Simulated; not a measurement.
Harmonic frequencies (cm⁻¹) at PBE0-D4/def2-TZVP from the program: 59, 90, 101, 209, 249, 454, 555, 785, 1115, 1169, 1173, 1464, 1480, 1494, 2985, 3042, 3056, 3844.

Each molecule was computed in one conformer, which needn't be the lowest.

Q: Which molecule is it?
A. `[SiH2]N[SiH2]Cl`•
B. `C[N]C`•
C. `C[O][In][OH]`•
D. `[SiH2][SiH2]Cl`•

A: C.

Wall-clock times of runs on species here: PBE0-D4/def2-TZVP vibrational analysis (4 runs), 62 s to 1.9 min each. They ran on 2 to 4 threads of Arm Neoverse V1 or Intel Xeon 6975P-C (where recorded). Some shared hosts; development build.
